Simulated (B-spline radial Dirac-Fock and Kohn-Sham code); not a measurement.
**Core and valence levels of Po³⁴⁺**

System: the Po³⁴⁺ ion, configuration [Kr] 4d10 4f4; nuclear rms radius 5.5628 fm (A = 209).

The computed values come from a radial atomic solver: ΔSCF Dirac-Fock with Breit, self-energy and vacuum polarisation, finite nucleus, configuration average. Electron correlation is not included. Energies are counted from the vacuum level.

All terms are in eV, carry their sign (relaxation lowers the binding energy) and add up to the binding energy; ⟨r⟩ is the mean radius of the orbital in the initial state.

| subshell | −ε (Koopmans) | relaxation | Gaunt | retardation | self-energy | vacuum polarisation | binding energy | ⟨r⟩ (bohr) |
| --- | --- | --- | --- | --- | --- | --- | --- | --- |
| K | 95014.9 | -74.20 | -387.88 | 36.74 | -238.42 | 52.56 | 94403.7 | 0.016 |
| L1 | 18350.3 | -35.75 | -45.66 | 3.47 | -36.76 | 7.70 | 18243.3 | 0.065 |
| L2 | 17658.1 | -40.87 | -77.37 | 7.96 | -1.77 | 0.62 | 17546.7 | 0.053 |
| L3 | 15198.8 | -36.40 | -51.43 | 11.59 | -3.16 | -0.25 | 15119.1 | 0.062 |
| M1 | 5484.0 | -12.97 | -9.14 | 0.68 | -8.67 | 1.78 | 5455.7 | 0.167 |
| M2 | 5174.0 | -14.10 | -15.40 | 1.36 | -0.63 | 0.16 | 5145.4 | 0.158 |
| M3 | 4609.7 | -12.26 | -10.00 | 2.34 | -0.83 | -0.07 | 4588.9 | 0.174 |
| M4 | 4111.7 | -14.91 | -6.97 | 0.64 | 0.57 | -0.08 | 4090.9 | 0.151 |
| M5 | 3993.7 | -14.23 | -4.96 | 0.70 | 0.26 | -0.07 | 3975.4 | 0.156 |
| N1 | 2181.3 | -2.48 | -2.57 | 0.23 | -2.48 | 0.51 | 2174.6 | 0.354 |
| N2 | 2043.0 | -2.59 | -4.20 | 0.40 | -0.17 | 0.05 | 2036.5 | 0.352 |
| N3 | 1882.7 | -2.13 | -2.67 | 0.68 | -0.23 | -0.02 | 1878.4 | 0.379 |
| N4 | 1657.4 | -2.33 | -1.69 | 0.19 | 0.15 | -0.02 | 1653.6 | 0.372 |
| N5 | 1625.4 | -2.16 | -1.15 | 0.21 | 0.07 | -0.02 | 1622.3 | 0.381 |
| N6,7 | 1357.2 | -2.56 | -0.16 | 0.04 | 0.11 | -0.01 | 1354.6 | 0.360 |

For the deepest level, K (1s), the Breit terms make up -0.372 % of the binding energy, QED -0.197 % and orbital relaxation -0.079 %.

Spin-orbit splittings: 2p 2427.5 eV, 3p 556.6 eV, 3d 115.5 eV, 4p 158.1 eV, 4d 31.30 eV.

Going to the tabulated ground configuration of the next ion removes an electron from N6,7 (4f), computed at 1354.6 eV. NIST lists 1380 ± 70 eV as the ionisation energy of this species (theoretical), +25.39 eV from the computed value, within the stated uncertainty.
